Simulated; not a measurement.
Species: Am I. Configuration: [Rn] 5f7 7s2. All-electron calculation, scalar-relativistic Kohn-Sham, PBE, spin-polarised, spherical densities, point nucleus; open shells are filled with parallel spins first (spin-orbit coupling, left out, can overturn this in heavy ions). Program: a radial shooting solver on a logarithmic mesh with Libxc functionals.

Unscreened Slater integrals over Kohn-Sham orbitals (cm^-1). They are taken over the spin-up orbitals.

integral    value
F0(5f,5f)  151790
F2(5f,5f)   73648
F4(5f,5f)   47517
F6(5f,5f)   34684
F0(5f,7s)   62768
G3(5f,7s)  3869.8
F0(5f,6p)  126080
F2(5f,6p)   56732
G2(5f,6p)   39793
G4(5f,6p)   28820
F0(5f,6s)  145560
G3(5f,6s)   47099
F0(7s,7s)   49393
F0(7s,6p)   61405
G1(7s,6p)  5632.0
F0(7s,6s)   62672
G0(7s,6s)  2117.4
F0(6p,6p)  114110
F2(6p,6p)   62132
F0(6p,6s)  125510
G1(6p,6s)   77032
F0(6s,6s)  142840

Derived for the open shells (J is the average intra-shell exchange parameter used in DFT+U). 5f: F4/F2 = 0.645, F6/F2 = 0.471, J = (286 F2 + 195 F4 + 250 F6)/6435 = 6061 cm^-1.

Time and hardware: the run behind this needed 3.8 s of wall time on one thread (processor not recorded).
